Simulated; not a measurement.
Values are calculated unless marked as measured or tabulated.
Species: Ra51+. Configuration: [Kr] 4d1 (the NIST ground configuration). Code: a radial shooting solver on a logarithmic mesh with Libxc functionals. Model: scalar-relativistic Kohn-Sham, PBE, spin-unpolarised, spherical densities, point nucleus. Some entries of the table are withheld. Estimate them.

orbital  occ.  eigenvalue (hartree)  <r^2> (bohr^2)
1s          2                   (1)       0.0002957
2s          2                   (2)        0.004438
2p          6                   (3)             (4)
3s          2             -269.6352         0.02777
3p          6             -238.2176             (5)
3d         10             -210.1357         0.02386
4s          2             -126.3154             (6)
4p          6             -114.7050          0.1200
4d          1             -103.5604          0.1189

Answer. 
(1) 1s eigenvalue (hartree): -3929.785
(2) 2s eigenvalue (hartree): -802.6929
(3) 2p eigenvalue (hartree): -691.6294
(4) 2p <r^2> (bohr^2): 0.003886
(5) 3p <r^2> (bohr^2): 0.02907
(6) 4s <r^2> (bohr^2): 0.1100

Timing: the run behind this took 0.12 s on one thread (processor not recorded).
